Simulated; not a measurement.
The numbers below are computed, except where a source is named.
Task: All-electron atom: Sg II in [Hg] 5f14 6p5 6d4 7s2 (not the ground configuration). Level of theory: scalar-relativistic Kohn-Sham, r2SCAN, spin-polarised, spherical densities, finite nucleus; open shells are filled with parallel spins first (spin-orbit coupling, left out, can overturn this in heavy ions); meta-GGA in the generalised Kohn-Sham scheme; Fermi nuclear charge, rms radius 5.97 fm (estimated from 0.836 A^(1/3) + 0.57 fm) (a radial shooting solver on a logarithmic mesh with Libxc functionals). Some entries of the table are withheld. Estimate them.

| orbital | occ. | eigenvalue (hartree) | <r^2> (bohr^2) |
|---|---|---|---|
| 1s up | 1 | -6096.076 | 0.0001702 |
| 1s down | 1 | -6096.073 | 0.0001702 |
| 2s up | 1 | -1210.253 | 0.002492 |
| 2s down | 1 | -1210.247 | 0.002492 |
| 2p up | 3 | -943.2868 | 0.002455 |
| 2p down | 3 | -943.2799 | 0.002455 |
| 3s up | 1 | -320.0344 | 0.01607 |
| 3s down | 1 | -320.0332 | 0.01607 |
| 3p up | 3 | -247.9761 | 0.01853 |
| 3p down | 3 | -247.9746 | 0.01853 |
| 3d up | 5 | -198.8086 | 0.01570 |
| 3d down | 5 | -198.8045 | 0.01570 |
| 4s up | 1 | -88.95159 | 0.07220 |
| 4s down | 1 | -88.94565 | 0.07220 |
| 4p up | 3 | -65.52100 | 0.08851 |
| 4p down | 3 | -65.51624 | 0.08851 |
| 4d up | 5 | -46.69545 | 0.09558 |
| 4d down | 5 | -46.68937 | 0.09557 |
| 4f up | 7 | -28.44481 | 0.08824 |
| 4f down | 7 | -28.43875 | 0.08822 |
| 5s up | 1 | -21.94073 | 0.2880 |
| 5s down | 1 | -21.92213 | 0.2882 |
| 5p up | 3 | -14.34108 | 0.3777 |
| 5p down | 3 | -14.32746 | 0.3778 |
| 5d up | 5 | -7.67878 | 0.4971 |
| 5d down | 5 | -7.66636 | 0.4959 |
| 6s up | 1 | -3.84048 | 1.316 |
| 6s down | 1 | -3.75840 | 1.284 |
| 6p up | 3 | -1.97650 | 2.094 |
| 6p down | 2 | -1.83587 | 2.041 |
| 5f up | 7 | (1) | 0.8804 |
| 5f down | 7 | (2) | 0.8527 |
| 7s up | 1 | -0.58027 | 8.001 |
| 6d up | 4 | -0.52655 | 4.818 |
| 7s down | 1 | -0.49500 | 9.215 |
| 6d down | 0 | -0.38462 | 5.568 |

Result: 
(1) 5f up eigenvalue (hartree): -1.55773
(2) 5f down eigenvalue (hartree): -1.52365

Run time: the calculation behind this needed 0.34 s of wall time on one thread (processor not recorded).
